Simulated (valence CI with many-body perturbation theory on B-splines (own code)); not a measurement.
E1 line list for Fl LXXXIV

Method: configuration interaction combined with many-body perturbation theory (CI+MBPT): three valence electrons over a frozen Dirac-Fock core [Ar] 3d10, a basis of 11 s, 11 p, 10 d, 8 f, 5 g, 2 h functions for each j, with the one-electron correlation potential Σ1 (screened to all orders), the two-electron term Σ2, the three-electron term Σ3, Breit, model QED; selected single and double excitations, second order for the rest, scaled by the run's own slope (own B-spline code, finite nucleus).

The last digits are not significant, and no measured levels were compared; by estimate large intervals hold to a few tenths of a per cent, small ones and those within an open d or f shell to about a per cent. The list stops below the first excitations out of the core. The start configuration was taken from a lighter ion of the sequence.

Lines 51 to 100 of 600 in falling wavelength, among levels below 245.80 Ry, chosen from the strongest by gf and those to the six lowest levels. Wavelengths and rates use the calculated energies. Electric multipoles are in the length gauge, E1 and E2 with the static RPA response of the core. Weak lines are less certain than strong ones. Lines between different terms over intervals too small for the method are left out, as are lines whose strength nearly cancels. The highest levels of a list are the least certain.

Levels are named by their leading jj configuration (3d3/2^4 stands for four electrons in 3d with j = 3/2), which in mixed levels can hold well under half, so a name can repeat and another be missing. Letters in brackets count levels of one name in rising energy.

```tsv
λ vac (nm)	Upper	Lower	A (s⁻¹)	S (a.u.) with core polarisation	S without
5.775	(4p1/2 4p3/2 4d3/2) J=1/2 [a]	(4s 4p3/2 4d3/2) J=3/2 [a]	1.74e+10	3.30e-03	3.47e-03
5.771	(4p1/2 4p3/2 4d3/2) J=3/2 [b]	(4s 4p3/2 4d3/2) J=3/2 [b]	3.31e+10	1.26e-02	1.32e-02
5.766	(4p1/2 4p3/2 4d5/2) J=5/2 [a]	(4s 4p3/2 4d5/2) J=3/2 [a]	5.25e+10	2.98e-02	3.13e-02
5.765	(4p1/2^2 4p3/2) J=3/2	(4s 4p1/2 4p3/2) J=3/2 [b]	5.78e+10	2.19e-02	2.30e-02
5.749	(4s 4p1/2^2) J=1/2	(4s^2 4p1/2) J=1/2	1.23e+11	2.31e-02	2.42e-02
5.729	(4s 4p1/2 4d5/2) J=3/2	(4s^2 4d5/2) J=5/2	7.68e+10	2.85e-02	2.99e-02
5.703	(4p1/2^2 4d5/2) J=5/2	(4s 4p1/2 4d5/2) J=3/2	5.85e+10	3.21e-02	3.37e-02
5.699	(4s 4p1/2 4d3/2) J=3/2 [b]	(4s^2 4d3/2) J=3/2	5.35e+10	1.95e-02	2.05e-02
5.687	(4p1/2 4p3/2 4d3/2) J=1/2 [b]	(4s 4p3/2 4d3/2) J=3/2 [b]	3.28e+10	5.96e-03	6.26e-03
5.656	(4p1/2 4p3/2 4d5/2) J=3/2 [b]	(4s 4p3/2 4d5/2) J=1/2	5.56e+10	1.98e-02	2.08e-02
5.654	(4p1/2^2 4f5/2) J=5/2	(4s 4p1/2 4f5/2) J=3/2	7.33e+10	3.92e-02	4.11e-02
5.651	(4p1/2 4p3/2 4d5/2) J=1/2	(4s 4p3/2 4d5/2) J=1/2	1.45e+10	2.58e-03	2.71e-03
5.646	(4p1/2 4d3/2^2) J=3/2	(4s 4d3/2^2) J=5/2	9.70e+10	3.45e-02	3.62e-02
5.638	(4p1/2^2 4f5/2) J=5/2	(4s 4p1/2 4f5/2) J=5/2 [b]	8.56e+10	4.54e-02	4.76e-02
5.638	(4p1/2^2 4d5/2) J=5/2	(4s 4p1/2 4d5/2) J=5/2 [b]	7.47e+10	3.97e-02	4.16e-02
5.637	(4p1/2 4p3/2 4d5/2) J=5/2 [b]	(4s 4p3/2 4d5/2) J=7/2 [b]	4.18e+10	2.22e-02	2.33e-02
5.632	(4p1/2 4p3/2 4d3/2) J=7/2	(4s 4p3/2 4d3/2) J=5/2 [a]	1.90e+10	1.34e-02	1.41e-02
5.618	(4p1/2 4p3/2^2) J=1/2	(4s 4p3/2^2) J=1/2	1.19e+11	2.08e-02	2.19e-02
5.608	(4p1/2 4p3/2 4d5/2) J=7/2 [b]	(4s 4p3/2 4d5/2) J=7/2 [b]	2.04e+10	1.42e-02	1.49e-02
5.594	(4p1/2^2 4f7/2) J=7/2	(4s 4p1/2 4f7/2) J=5/2	1.04e+11	7.22e-02	7.55e-02
5.527	(4p1/2 4p3/2 4d5/2) J=3/2 [a]	(4s 4p3/2 4d5/2) J=5/2 [a]	1.07e+11	3.56e-02	3.74e-02
5.522	(4p1/2^2 4f7/2) J=7/2	(4s 4p1/2 4f7/2) J=7/2 [b]	1.01e+11	6.72e-02	7.05e-02
5.521	(4s 4p1/2 4p3/2) J=3/2 [b]	(4s^2 4p3/2) J=3/2	8.06e+10	2.68e-02	2.80e-02
5.471	(4p1/2 4p3/2 4d5/2) J=5/2 [a]	(4s 4p3/2 4d5/2) J=5/2 [a]	6.22e+10	3.01e-02	3.16e-02
5.443	(4s 4p1/2 4p3/2) J=1/2	(4s^2 4p3/2) J=3/2	8.63e+10	1.37e-02	1.44e-02
5.422	(4p1/2^2 4f5/2) J=5/2	(4s 4p1/2 4f5/2) J=7/2	1.57e+11	7.41e-02	7.77e-02
5.413	(4p1/2^2 4f7/2) J=7/2	(4s 4p1/2 4f7/2) J=9/2	1.49e+11	9.33e-02	9.78e-02
5.403	(4p1/2^2 4d3/2) J=3/2	(4s 4p1/2 4d3/2) J=5/2	1.67e+11	5.21e-02	5.47e-02
5.386	(4p1/2^2 4d5/2) J=5/2	(4s 4p1/2 4d5/2) J=7/2	1.52e+11	7.03e-02	7.37e-02
5.337	(4p1/2 4d3/2^2) J=3/2	(4s 4d3/2^2) J=3/2	3.92e+10	1.18e-02	1.23e-02
5.332	(4p1/2 4p3/2 4d5/2) J=7/2 [a]	(4s 4p3/2 4d5/2) J=9/2	1.20e+11	7.19e-02	7.54e-02
5.314	(4p1/2 4p3/2^2) J=3/2	(4s 4p3/2^2) J=5/2	1.29e+11	3.84e-02	4.02e-02
5.307	(4p1/2 4p3/2 4d5/2) J=5/2 [b]	(4s 4p3/2 4d5/2) J=7/2 [a]	7.38e+10	3.27e-02	3.43e-02
5.281	(4p1/2 4p3/2 4d5/2) J=7/2 [b]	(4s 4p3/2 4d5/2) J=7/2 [a]	4.57e+10	2.66e-02	2.79e-02
5.280	(4p1/2^2 4p3/2) J=3/2	(4s 4p1/2 4p3/2) J=5/2	1.75e+11	5.07e-02	5.32e-02
5.258	(4p1/2 4p3/2^2) J=5/2	(4s 4p3/2^2) J=5/2	8.41e+10	3.62e-02	3.79e-02
5.211	(4p1/2 4p3/2 4d5/2) J=9/2	(4s 4p3/2 4d5/2) J=9/2	7.84e+10	5.47e-02	5.74e-02
5.206	(4p1/2 4p3/2 4d3/2) J=5/2 [b]	(4s 4p3/2 4d3/2) J=7/2	1.30e+11	5.44e-02	5.71e-02
5.192	(4p1/2 4p3/2 4d5/2) J=3/2 [b]	(4s 4p3/2 4d5/2) J=3/2 [a]	1.43e+10	3.95e-03	4.14e-03
5.188	(4p1/2 4p3/2 4d5/2) J=1/2	(4s 4p3/2 4d5/2) J=3/2 [a]	2.85e+10	3.93e-03	4.12e-03
5.096	(4p1/2^2 4f5/2) J=5/2	(4s 4p1/2 4f5/2) J=5/2 [a]	2.15e+10	8.42e-03	8.82e-03
5.094	(4p1/2 4p3/2 4d5/2) J=7/2 [b]	(4s 4p3/2 4d5/2) J=5/2 [a]	6.71e+09	3.50e-03	3.67e-03
5.087	(4p1/2^2 4f7/2) J=7/2	(4s 4p1/2 4f7/2) J=7/2 [a]	1.03e+10	5.34e-03	5.60e-03
5.082	(4p1/2 4p3/2 4d3/2) J=3/2 [b]	(4s 4p3/2 4d3/2) J=5/2 [a]	8.37e+10	2.17e-02	2.27e-02
5.081	(4p1/2^2 4d5/2) J=5/2	(4s 4p1/2 4d5/2) J=5/2 [a]	1.96e+10	7.60e-03	7.96e-03
5.064	(4p1/2 4p3/2 4d3/2) J=3/2 [b]	(4s 4p3/2 4d3/2) J=1/2 [a]	1.82e+10	4.68e-03	4.90e-03
5.038	(4p1/2^2 4d3/2) J=3/2	(4s 4p1/2 4d3/2) J=3/2 [a]	5.38e+10	1.36e-02	1.42e-02
4.999	(4p1/2 4p3/2 4d3/2) J=1/2 [b]	(4s 4p3/2 4d3/2) J=1/2 [a]	2.17e+10	2.68e-03	2.80e-03
4.987	(4p1/2 4p3/2 4d3/2) J=1/2 [b]	(4s 4p3/2 4d3/2) J=3/2 [a]	7.07e+10	8.66e-03	9.07e-03
4.930	(4p1/2^2 4p3/2) J=3/2	(4s 4p1/2 4p3/2) J=3/2 [a]	4.51e+10	1.07e-02	1.12e-02
```

Run time: a run of the calculation behind this took 86 s on one thread of Arm Neoverse V1. The host was shared, so the time is rough.
